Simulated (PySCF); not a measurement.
Match each property card to its molecule.

Structures:
1. `C(=C)[Si](C=C)(C=C)NCC`
2. `N#C/C=C/C[SiH2]/C=C\[SiH3]`
3. `[CH3][In]([CH3])([CH3])<-[Sb]([CH3])([CH3])[CH3]`
4. `C[Si@@H]1[SiH2][SiH2][Si@H]1C1CC1`

Card P (geometry PBE0-D3(BJ)/def2-SVP):
* Rotational constants A, B, C: 1.234, 0.418, 0.417 GHz
* Static isotropic polarisability (PBE0/def2-SVPD): 164.1 au
* HOMO energy (PBE0/def2-SVPD): -6.56 eV
* 13C chemical shifts (computed TMS as zero) by class (GIAO KT2/pcSseg-1 (def2-TZVP on In, def2-TZVP on Sb)): 5.5 (3 C), -8.3 (3 C) ppm
* Lowest triplet excitation (Tamm–Dancoff) (TDA PBE0/def2-SVPD): 4.98 eV
* Dipole moment (PBE0/def2-SVPD): 3.81 D
* Strongest line among the 10 lowest singlet transitions (TDDFT PBE0/def2-SVPD): S7/S8 at 5.86 eV (212 nm, f = 0.232 summed over these states)

Card Q (geometry PBE0-D3(BJ)/def2-SVP):
* Rotational constants A, B, C: 1.302, 0.857, 0.583 GHz
* Static isotropic polarisability (B3LYP/def2-SVPD): 133.1 au
* Vertical ionisation energy (ΔSCF B3LYP/def2-SVPD): 9.21 eV
* Isotropic shieldings of nuclei other than C and H, by class (GIAO PBE0/pcSseg-1): -55 (1 N), 407 (1 Si), 429 (1 Si) ppm
* 13C chemical shifts (computed TMS as zero) by class (GIAO PBE0/pcSseg-1): 161.5 (1 C), 160.4 (1 C), 148.7 (1 C), 123.2 (1 C), 106.7 (1 C), 23.2 (1 C) ppm
* Point group: C1

Card R (geometry PBE0-D3(BJ)/def2-SVP):
* Rotational constants A, B, C: 1.420, 0.721, 0.638 GHz
* Static isotropic polarisability (wB97X-D/def2-SVPD): 161.6 au
* Lowest triplet excitation (Tamm–Dancoff) (TDA wB97X-D/def2-SVPD): 4.71 eV
* Lowest singlet excitation (TDDFT wB97X-D/def2-SVPD): 4.99 eV (248 nm, f = 0.001)
* Strongest line among the 10 lowest singlet transitions (TDDFT wB97X-D/def2-SVPD): S6 at 6.33 eV (196 nm, f = 0.126)
* Dipole moment (wB97X-D/def2-SVPD): 0.80 D
* HOMO energy (wB97X-D/def2-SVPD): -8.68 eV

Card S (geometry PBE0-D3(BJ)/def2-SVP):
- Rotational constants A, B, C: 1.077, 0.841, 0.768 GHz
- Static isotropic polarisability (B3LYP/def2-SVPD): 133.2 au
- Core binding energies (ΔSCF SCAN, pcX-2 on the ionised atom, pcseg-1 elsewhere, spin-free X2C, 2p3/2 from a spin–orbit splitting computed afterwards within the 2p shell): Si2p3/2 106.0, C1s 289.6 (×3), C1s 290.0 (×3), C1s 290.3, C1s 291.2, N1s 403.8, Si1s 1845.9 eV
- 13C chemical shifts (computed TMS as zero) by class (GIAO B3LYP/pcSseg-1): 146.2 (3 C), 143.4 (3 C), 41.8 (1 C), 25.3 (1 C) ppm
- Strongest line among the 10 lowest singlet transitions (TDDFT B3LYP/def2-SVPD): S4 at 5.83 eV (213 nm, f = 0.076)
- Dipole moment (B3LYP/def2-SVPD): 0.54 D

All species are isolated and taken at one optimised geometry (atoms past krypton carry core potentials, spin–orbit coupling is left out). Electronic properties by PySCF. NMR classes are plain means over equivalent atoms (diastereotopic ones count apart unless rotation or inversion swaps them), as if these changed places fast.

**Question.** Which card belongs to which structure?

**Answer.** P = 3, Q = 2, R = 4, S = 1. What ties each card to its structure:
- 1 (card S), C8H15NSi, monoisotopic mass 153.1 u, 10 heavy atoms: 8 C in 4 classes; core lines of C, N and Si; the least shielded carbon (146.2 ppm) is a carbon bonded to C, Si and H; an asymmetric top with C = 0.768 GHz, the highest such constant on the cards; polarisability 133.2 au for 84 electrons; dipole 0.54 D.
- 2 (card Q), C6H11NSi2, monoisotopic mass 153.0 u, 9 heavy atoms: 6 C in 6 classes; the least shielded carbon (161.5 ppm) is an alkene CH carbon; an asymmetric top with C = 0.583 GHz; polarisability 133.1 au for 82 electrons.
- 3 (card P), C6H18InSb, monoisotopic mass 325.9 u, 8 heavy atoms: 6 C in 2 classes; the least shielded carbon (5.5 ppm) is a carbon bonded to Sb and 3 H; a nearly prolate symmetric top with C = 0.417 GHz, the lowest such constant on the cards; polarisability 164.1 au for 154 electrons; dipole 3.81 D. NMR values of atoms bound to In and Sb lack the spin–orbit term that these neighbours bring.
- 4 (card R), C4H14Si4, monoisotopic mass 174.0 u, 8 heavy atoms: an asymmetric top with C = 0.638 GHz; polarisability 161.6 au for 94 electrons; dipole 0.80 D.

Time and hardware: 12 timed runs behind this (inputs of 20 to 26 atoms) took 38 s to 20 min of wall time each (median 4.4 min), on one thread of Arm Neoverse V1 or Arm Neoverse V2. Among them: PBE0/pcSseg-1 NMR shielding (20 atoms), 38 s; B3LYP/pcSseg-1 NMR shielding (25 atoms), 67 s; TDDFT PBE0/def2-SVPD (26 atoms), 3.4 min; TDDFT B3LYP/def2-SVPD (2 runs, 20 to 25 atoms), 2.9 to 6.3 min each; PBE0-D3(BJ)/def2-SVP geometry optimisation (4 runs, 20 to 26 atoms), 5.5 to 20 min each; TDDFT wB97X-D/def2-SVPD (22 atoms), 8.7 min. This isn't a like-for-like benchmark. The hosts were shared with other jobs, which can slow a run.
